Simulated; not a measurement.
Energy profile

The step: CH₆ClNSi ([CH3][SiH]([NH2])[Cl]) → SiNH₂Cl ([NH][SiH][Cl]) + CH₄; bonds formed: C2–H4; bonds broken: Si1–C2, N3–H4 (atoms numbered as in the saddle structure below).

```
10
angstrom
Si -0.8030 -0.3606 -0.3822
C 1.1363 0.4101 -0.0516
N -1.2931 0.1673 1.0590
H 0.1552 0.4777 0.7670
H -1.0141 0.2622 -1.7114
Cl -0.5799 -2.3601 -0.8467
H 1.2305 1.3220 -0.6370
H 1.5045 -0.4514 -0.6187
H 1.7982 0.4530 0.8210
H -2.1346 0.0798 1.6005
```

Electronic energies by CCSD(T) at an estimated basis limit (MP2 extrapolated from triple and quadruple zeta, plus CCSD(T) − MP2 in triple zeta), on PBE0-D4/def2-TZVP structures; CH6ClNSi, closed shell; no counterpoise correction. Basis: def2-TZVPP and def2-QZVPP; cores frozen in the correlated methods. Extrapolation: Hartree–Fock as exp(−7.88 √X), correlation as X^−2.97.

Question: Give the profile in kcal/mol, counted from the start structure. (To be estimated.)

Answer: Computed:
```json
{"point": "start structure", "kcal/mol": "0.00"}
{"point": "saddle", "kcal/mol": "83.92"}
{"point": "end structure", "kcal/mol": "52.88"}
{"point": "separated: SiNH2Cl (linked as [NH][SiH][Cl]; Si1, N3, H5, Cl6, H10; singlet) + CH4 (C2, H4, H7, H8, H9; singlet)", "kcal/mol": "54.30"}
```

The T1 diagnostic stays at or below 0.017.

For scale, one of the runs: CCSD(T)/def2-TZVPP, 230 basis functions, launched by `dft run in.yaml --threads 4 --pin off --events-out ev --progress --plain --max-ram 9574MiB`. Hardware: 4 CPU threads of an Arm Neoverse V1, shared host. Wall time 89 s; peak host memory 3.7 GiB.
